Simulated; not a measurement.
Compare A (`C[Si](C)(N)S`) with its isomer B (`CNCS[SiH3]`).

Program: an electronic-structure code. Geometries: PBE0-D4/def2-TZVP. ΔE: electronic, gas phase. CBS: MP2 limit from def2 TZ/QZ plus the TZ coupled-cluster correction, frozen cores. DFT in def2-TZVPP. B3LYP here is the variant with VWN-RPA as its local correlation; programs differ in this. Each species was taken in one conformer, which may not be the lowest.

Q: Which isomer does CCSD(T)/CBS put lower? Give the gap. (Best estimate.)

A: Computed: A, by 262.0 kJ/mol.

Q: Give E(B) − E(A) in kJ/mol with ωB97M-V, HF/def2-TZVPP, B3LYP, CCSD/def2-TZVPP, PBE-D4, PBE0-D4, B3LYP-D4. (An estimate is asked.)

A: the program gave: ωB97M-V 264.3, HF/def2-TZVPP 252.5, B3LYP 247.8, CCSD/def2-TZVPP 259.8, PBE-D4 242.6, PBE0-D4 252.5, B3LYP-D4 251.8. None reverses the order clearly.

Largest T1 diagnostic: 0.011.

The D4 term adds +4.0 kJ/mol with B3LYP and +2.4 kJ/mol with PBE0; it sums over pairs of atoms, weighted by their polarisabilities, and B3LYP, whose exchange is more repulsive, gets the larger term. From PBE to PBE0 (25 % exact exchange), in def2-TZVPP and without D4, E(B) − E(A) moves by +9.9 kJ/mol.

Wall times of runs on species here (14 atoms): PBE-D4/def2-TZVPP single point (2 runs), 2.4 to 3.6 s each; CCSD(T)/def2-TZVPP single point (2 runs), 7.1 to 15 min each. They ran on 4 threads of Arm Neoverse V1 or Intel Xeon Platinum 8488C. The hosts were shared with other jobs. The program was a development build.
